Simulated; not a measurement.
Kinetic energies: the exact non-interacting value of the Kohn-Sham orbitals and orbital-free approximations, as 100 (|E| - |E exact|)/|E exact|, negative where the magnitude is too small. Species: Bi [Hg] 6p3; Pm25+ [Kr]. Calculated with a radial shooting solver on a logarithmic mesh with Libxc functionals: non-relativistic Kohn-Sham, exchange-only B88, spin-polarised, spherical densities, point nucleus. Every spin shell is full or empty, so the densities are truly spherical. Functionals are evaluated on that one density, not self-consistently.

functional            Bi    Pm25+
exact (hartree)  20095.7  9369.64
Thomas-Fermi       -4.55    -5.19
TF + vW           +30.41   +35.20
TF + vW/9          -0.67    -0.71
TF + vW/5          +2.44    +2.88
LC94               +0.03    +0.03
APBEK              +0.05    +0.07
Perdew 92          -0.66    -0.70
Thakkar            -0.78    -0.64
Pearson            -0.82    -0.94
LKT               +15.70   +18.55
DePristo-Kress     -0.19    -0.14

Of two timed runs behind this, the shorter took 0.24 s of wall time and the longer 0.46 s, on one thread (processor not recorded).
